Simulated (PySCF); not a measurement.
## Exercise with solution: dipole moment from atomic charges

Be(NH2)(SiH3) (BeH₅NSi), SMILES [NH2][Be][SiH3]. Atoms are numbered in the order given.

```xyz
8

Be     0.6043     0.0795    -0.5259
N      1.7190     0.2427    -1.5201
H      2.3681    -0.4812    -1.7942
H      1.9358     1.0944    -2.0182
Si    -1.0272    -0.1452     0.9086
H     -1.8530    -1.3575     0.6515
H     -1.9646     1.0119     0.8688
H     -0.5562    -0.2510     2.3168
```

Geometry optimised at TPSSh-D3(BJ)/def2-TZVP. Other conformers were not sampled.

Charges (e) from PySCF with CAM-B3LYP/def2-TZVPD:

```json
[
 {"atom": "Be1", "IAO": "1.320", "ESP fit": "0.850"},
 {"atom": "N2", "IAO": "-1.341", "ESP fit": "-1.470"},
 {"atom": "H3", "IAO": "0.268", "ESP fit": "0.480"},
 {"atom": "H4", "IAO": "0.268", "ESP fit": "0.477"},
 {"atom": "Si5", "IAO": "-0.164", "ESP fit": "-0.396"},
 {"atom": "H6", "IAO": "-0.117", "ESP fit": "0.019"},
 {"atom": "H7", "IAO": "-0.116", "ESP fit": "0.022"},
 {"atom": "H8", "IAO": "-0.118", "ESP fit": "0.018"}
]
```

The dipole moment of the full density is 2.12 D.

Q: What dipole moment does each set of point charges give, and which comes closer to that of the density?

A: 
μ = Σ q r, and 1 e Å = 4.8032 D.
IAO: Σ q r = (0.325, 0.039, -0.277) e Å, |μ| = 2.06 D.
ESP fit: Σ q r = (0.365, 0.051, -0.323) e Å, |μ| = 2.35 D.
IAO comes closer in size. Point charges leave out the atoms' own dipoles (lone pairs, polarised bonds); a fit to the potential can make up for them only in part, and here it overshoots. The IAO charges aren't fitted to the dipole or the potential, so their closeness here doesn't show that they describe the potential better.
